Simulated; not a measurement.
Question: The mean radii <r> (bohr) of the occupied orbitals of an atom or ion are listed with their occupations. Method: Dirac Kohn-Sham, PBE, spin-unpolarised, spherical densities, finite nucleus; Fermi nuclear charge, rms radius of each element as measured or else 0.836 A^(1/3) + 0.57 fm; computed with a radial shooting solver on a logarithmic mesh with Libxc functionals.

orbital  occ.      <r>
1s1/2       2  0.01457
2s1/2       2  0.05998
2p1/2       2  0.04881
2p3/2       4  0.05824
3s1/2       2   0.1481
3p1/2       2   0.1383
3p3/2       4   0.1527

Name the element and its charge. Open shells, if any, fill j = l - 1/2 first.

Answer: Z = 88, radium, charge +70: Ra70+ in [Ar]. The 1s radius gives Z: for a bare nucleus <r> = (2 gamma + 1)/(2Z) with gamma = sqrt(1 - (Z/c)^2), 0.01439 bohr for Z = 88, and screening makes it slightly larger (0.01457 here). The occupations add up to 18, and the charge is Z minus that.

The calculation behind this took 0.08 s on one thread (processor not recorded).
